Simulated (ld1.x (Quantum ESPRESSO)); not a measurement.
**uranium TM: all-electron and pseudo phase curves**

* Element: U
* Generator: ld1.x (Quantum ESPRESSO) 7.5
* Type: norm-conserving Troullier–Martins (Kleinman–Bylander form)
* Functional: PBEsol
* Relativity: fully relativistic
* Frozen core: [Xe] 4f14 5d10
* Valence charge: 14
* Reference configuration: 5f3 6s2 6p6 6d1 7s0 7p0 (charge +2)
* Partial waves: 6s (bound): rc 2.56 bohr; 6p (bound): rc 2.46 bohr; 6d (bound): rc 2.98 bohr; 5f (bound): rc 1.56 bohr
* Local potential: all-electron potential smoothed inside 1.56 bohr (lloc = -1)
* Core correction: Bessel-smoothed model core inside 1.55 bohr

Open shells are filled in proportion to 2j + 1 (rel_dist='average').

The phase is arctan(r·u′/u) with u = r·R(r), unwrapped; energies in Ry, scanned from -6 to 5 Ry. A pole is an energy at which the radial function vanishes at the test radius. The pseudo phase is shifted by a multiple of π to meet the all-electron one at the reference energy, and phase errors are pseudo minus all-electron; the curves can meet again beyond the range given. Levels narrower than the energy grid can be missing from the lists of poles.

```
channel  radius (bohr)  reference energy (Ry)  poles, all-electron       poles, pseudo  unbroken range about the reference energy with phases within 0.05 rad  phase error 1 Ry above the reference energy (rad)
      s           3.27                  -4.46          -4.43, 0.79         -4.43, 0.64                                                             below -1.3                                             +0.000
   p1/2           3.27                  -3.16          -3.09, 1.75  -3.09, -0.01, 2.65                                                             below -1.3                                             -0.004
   p3/2           3.27                  -2.50          -2.34, 2.54  -2.34, -1.20, 2.88                                                             below -1.5                                             -0.051
   d3/2           3.27                  -1.07          -0.44, 4.54         -0.45, 2.42                                                              below 0.6                                             -0.009
   d5/2           3.27                  -1.02          -0.32, 4.75         -0.33, 2.19                                                              below 0.6                                             -0.010
   f5/2           3.27                  -1.23          -1.16, 2.31         -1.16, 2.35                                                              below 4.2                                             +0.002
   f7/2           3.27                  -1.16          -1.09, 2.37         -1.09, 2.40                                                              below 4.3                                             +0.002
```

An occupied level of the Bessel-basis test differs from the generator's by 0.07 Ry, so cutoffs were not judged. Note: ghost state, extra bound levels that the all-electron valence spectrum of the same l lacks: s at -90.7 eV (other channels not judged).

Phases in the f7/2 channel:

| E (Ry) | all-electron | pseudo |
| --- | --- | --- |
| -6.00 | 1.440 | 1.440 |
| -5.74 | 1.437 | 1.437 |
| -5.48 | 1.434 | 1.434 |
| -5.22 | 1.430 | 1.430 |
| -4.96 | 1.426 | 1.426 |
| -4.70 | 1.422 | 1.422 |
| -4.44 | 1.417 | 1.417 |
| -4.18 | 1.411 | 1.411 |
| -3.92 | 1.405 | 1.405 |
| -3.66 | 1.398 | 1.398 |
| -3.40 | 1.391 | 1.391 |
| -3.14 | 1.382 | 1.382 |
| -2.88 | 1.371 | 1.371 |
| -2.62 | 1.358 | 1.358 |
| -2.36 | 1.342 | 1.343 |
| -2.10 | 1.321 | 1.321 |
| -1.84 | 1.290 | 1.290 |
| -1.58 | 1.230 | 1.230 |
| -1.32 | 0.970 | 0.970 |
| -1.06 | -1.620 | -1.620 |
| -0.80 | -1.805 | -1.805 |
| -0.54 | -1.893 | -1.892 |
| -0.28 | -1.992 | -1.990 |
| -0.02 | -2.147 | -2.144 |
| 0.24 | -2.462 | -2.453 |
| 0.50 | -3.155 | -3.134 |
| 0.76 | -3.924 | -3.908 |
| 1.02 | -4.292 | -4.283 |
| 1.28 | -4.464 | -4.457 |
| 1.54 | -4.560 | -4.555 |
| 1.80 | -4.623 | -4.619 |
| 2.06 | -4.669 | -4.665 |
| 2.32 | -4.706 | -4.702 |
| 2.58 | -4.738 | -4.734 |
| 2.84 | -4.769 | -4.763 |
| 3.10 | -4.799 | -4.792 |
| 3.36 | -4.833 | -4.824 |
| 3.62 | -4.874 | -4.861 |
| 3.88 | -4.928 | -4.909 |
| 4.14 | -5.011 | -4.977 |
| 4.40 | -5.160 | -5.090 |
| 4.66 | -5.508 | -5.321 |
| 4.92 | -6.396 | -5.922 |

The phases are scanned on a grid, which can step over a narrow ghost, so a range of agreement may be shorter than given.

The calculation behind this took 5 s (wall time) on one thread (processor not recorded).
